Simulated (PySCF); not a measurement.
Identify the unknown among the candidates.

All candidates are C5H8O2.

| technique | computed result |
| --- | --- |
| UV, first state | lowest singlet excitation: 4.03 eV (308 nm, f = 0.000) [TDDFT wB97X-D/def2-SVPD] |
| Triplet | lowest triplet excitation (Tamm–Dancoff): 3.37 eV [TDA wB97X-D/def2-SVPD] |
| Polarisability | 69.3 au [wB97X-D/def2-SVPD] |
| Rotational structure | rotational constants A, B, C: 4.662, 2.041, 1.445 GHz [PBE0-D3(BJ)/def2-SVP] |
| UV, strongest line | among the 10 lowest singlet transitions: S8 at 7.94 eV (156 nm, f = 0.155) [TDDFT wB97X-D/def2-SVPD] |
| 1H NMR | chemical shifts (computed TMS as zero) by class: 5.60 (1 H), 4.12 (1 H), 3.64 (3 H), 2.24 (3 H) ppm [GIAO PBE/pcSseg-2] |
| 13C NMR | chemical shifts (computed TMS as zero) by class: 201.9 (1 C), 169.7 (1 C), 91.9 (1 C), 57.2 (1 C), 28.4 (1 C) ppm [GIAO PBE/pcSseg-2] |
| Couplings | largest of the computed one-bond spin–spin couplings (means over like bonds): 13C–1H +180.2, 13C–1H +168.8, 13C–1H +149.0 (×3), 13C–1H +135.6 (×3), 13C–13C +87.4, 13C–13C +64.2, 13C–13C +46.5, 17O–13C +32.4 Hz [B3LYP/pcJ-1, spin–dipole term left out] |
| Dipole | 3.64 D [wB97X-D/def2-SVPD] |

Electronic properties: PySCF, gas phase, density fitting. Levels stand in brackets. Isolated species at its PBE0-D3(BJ)/def2-SVP geometry (one conformer only). Each NMR value is the plain mean over a class of atoms that symmetry, rotation or inversion makes alike.

**Question.** Which candidate is it?
A. `COC(=O)C1CC1`
B. `C=C(C)C(=O)OC`
C. `C=C(OC)C(C)=O`

**Answer.** C. It is `C=C(OC)C(C)=O`. Numbering: `[CH2:1]=[C:2]([O:3][CH3:4])[C:5]([CH3:6])=[O:7]`. Its formula, C5H8O2, gives 2 degrees of unsaturation: 0 rings and 2 π bonds in the structure found. 5 carbons fall into 5 classes; from least to most shielded: ketone carbonyl carbon [C5] (201.9 ppm), vinylic carbon bearing oxygen [C2] (169.7 ppm), terminal =CH2 carbon [C1] (91.9 ppm), methoxy carbon [C4] (57.2 ppm), methyl carbon next to a carbonyl [C6] (28.4 ppm). Hydrogen classes from least to most shielded: 1 H on a terminal =CH2 carbon, C1 (5.60 ppm), 1 H on a terminal =CH2 carbon, C1 (4.12 ppm), 3 H on a methoxy carbon, C4 (3.64 ppm, a mean of values up to 0.5 ppm apart in this geometry), 3 H on a methyl carbon next to a carbonyl, C6 (2.24 ppm, a mean of values up to 0.7 ppm apart in this geometry). The couplings run between: +180.2 Hz, terminal =CH2 carbon [C1] and its hydrogen; +168.8 Hz, terminal =CH2 carbon [C1] and its hydrogen; +149.0 Hz, methoxy carbon [C4] and its hydrogen (with 2 like pairs); +135.6 Hz, methyl carbon next to a carbonyl [C6] and its hydrogen (with 2 like pairs); +87.4 Hz, terminal =CH2 carbon [C1] and vinylic carbon bearing oxygen [C2]; +64.2 Hz, vinylic carbon bearing oxygen [C2] and ketone carbonyl carbon [C5]; +46.5 Hz, ketone carbonyl carbon [C5] and methyl carbon next to a carbonyl [C6]; +32.4 Hz, ketone oxygen [O7] and ketone carbonyl carbon [C5]. The optimised geometry has point group Cs and is an asymmetric top.

The others, at the same levels:
- `COC(=O)C1CC1` fails: its computed lowest singlet excitation is 6.09 eV (204 nm, f = 0.000) (against 4.03 eV), lowest triplet excitation (Tamm–Dancoff) is 5.65 eV (against 3.37 eV) and static isotropic polarisability is 65.3 au (against 69.3 au).
- `C=C(C)C(=O)OC` fails: its computed 13C shifts are 170.8 (1 C), 149.8 (1 C), 137.0 (1 C), 50.0 (1 C), 22.1 (1 C) ppm and 1H shifts are 6.75 (1 H), 5.66 (1 H), 3.94 (3 H), 2.00 (3 H) ppm.

Each candidate is one conformer, not necessarily the lowest. Dipoles, sizes and rotational constants follow the conformer. The torsions of the flexible species, by atom-mapped SMILES:
- `[CH2:1]=[C:2]([O:3][CH3:4])[C:5]([CH3:6])=[O:7]`: C1–C2–O3–C4 0°, C1–C2–C5–C6 179°
- `[CH3:1][O:2][C:3](=[O:4])[CH:5]1[CH2:6][CH2:7]1`: C1–O2–C3–O4 0°, O2–C3–C5–C6 -146°
- `[CH2:1]=[C:2]([CH3:3])[C:4](=[O:5])[O:6][CH3:7]`: C1–C2–C4–O5 -1°, C2–C4–O6–C7 180°

Wall times with 15 atoms in the input: PBE0-D3(BJ)/def2-SVP geometry optimisation, 35 s; B3LYP/pcJ-1 indirect spin-spin coupling, 44 s; PBE/pcSseg-2 NMR shielding (2 runs), 84 to 87 s each; TDDFT wB97X-D/def2-SVPD (2 runs), 2.1 to 4.1 min each. They ran on one thread (processor not recorded). This isn't a like-for-like benchmark.
